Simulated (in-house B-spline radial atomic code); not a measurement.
## The neptunium ion Np³⁶⁺: [Kr] 4d10 (4f5/2)6 (4f7/2)5

Computed with a B-spline radial code for spherical atoms: Dirac-Hartree-Fock, average of the jj configuration, Fermi nucleus of rms radius 5.74355 fm.

Z_r = [3n² - l(l+1)]/(2<r>); Z_e = n√(-2ε); the last column is Slater's effective charge. Values are occupation-weighted means over j. An effective charge above Z reflects the relativistic contraction of the inner shells.

```
shell  electrons   ε (eV)  <r> (bohr)     Z_r    Z_e  Slater
   1s          2  -120800     0.01344  111.61  94.23   92.70
   2s          2   -23848     0.05557  107.96  83.73   88.85
   2p          6   -20328     0.05187   96.40  77.31   88.85
   3s          2  -7023.3      0.1443   93.53  68.16   81.75
   3p          6  -6017.7      0.1478   84.58  63.09   81.75
   3d         10  -5004.2       0.136   77.22  57.53   71.85
   4s          2  -2677.8      0.3089   77.70  56.12   65.25
   4p          6  -2331.3      0.3273   70.27  52.36   65.25
   4d         10  -1941.5      0.3365   62.41  47.78   53.85
   4f         11    -1571       0.321   56.08  42.98   43.50
```

The least bound orbital is 4f7/2 at -1562 eV, while the most diffuse is 4d5/2 (<r> = 0.3404 bohr against 0.3234 bohr): energy order and size order differ.

For the 1s electron the small component carries 13.1 % of the norm, the zero-frequency Breit interaction raises the level by 529.1 eV, self-energy by 365.8 eV, and vacuum polarisation lowers it by 92.71 eV.

Timing: the calculation behind this needed 0.6 s of wall time on one thread (processor not recorded).
